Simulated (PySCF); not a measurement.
**A survey of 33S NMR shifts**

How the numbers were obtained: GFN2-xTB geometry, GIAO PBE0/pcSseg-1 shieldings, in PySCF 2.14.0 with density-fitted response routines (averaged over atoms made equivalent by symmetry, fast rotation or ring inversion, no solvent, a single conformation, relativity neglected).

Shieldings were converted by a linear fit to measured shifts: 33S: δ = 158.28 − 0.937σ (rms 33.3 ppm, 20 shifts vs sulfate, solution or neat liquid). Occasional misses reach two or three times the rms, and more in compound classes unlike the fitted ones.

Q: Give the 33S shifts of `C=CC[C@]1(F)CCSCS1`, `O=S(=O)(Cl)c1ccoc1`, `CC(C)[C@@H](C)[S@@](C)=O`.

A: 
```json
{"compound": "[CH2:1]=[CH:2][CH2:3][C@:4]1([F:5])[CH2:6][CH2:7][S:8][CH2:9][S:10]1", "environment": "S10: sulfide sulfur", "δ (ppm)": "-191"}
{"compound": "[CH2:1]=[CH:2][CH2:3][C@:4]1([F:5])[CH2:6][CH2:7][S:8][CH2:9][S:10]1", "environment": "S8: sulfide sulfur", "δ (ppm)": "-287"}
{"compound": "O=S(=O)(Cl)c1ccoc1", "environment": "sulfonyl sulfur", "δ (ppm)": "-25"}
{"compound": "CC(C)[C@@H](C)[S@@](C)=O", "environment": "sulfoxide sulfur", "δ (ppm)": "-24"}
```

Q: Order these by 33S shift, lowest first.
A. CC(C)CC[S@@](C)=O
B. C=CC(=S)C[SiH2]C#N
C. CCC[C@@H]1CC[S@]1=O
D. [SiH3]Sc1ccncc1
E. CSc1pc(F)pcc1C

A: D (-395 ppm, sulfur bonded to C, Si), E (-230 ppm, sulfide sulfur), A (-19 ppm, sulfoxide sulfur), C (34 ppm, sulfoxide sulfur), B (703 ppm, thione sulfur).

Cost: 8 timed runs behind this (PBE0/pcSseg-1 NMR shielding; inputs of 12 to 22 atoms) took 27 s to 3.1 min of wall time each (median 46 s), on one thread of various Arm Neoverse and Intel Xeon processors (where recorded). Some hosts were shared with other jobs.
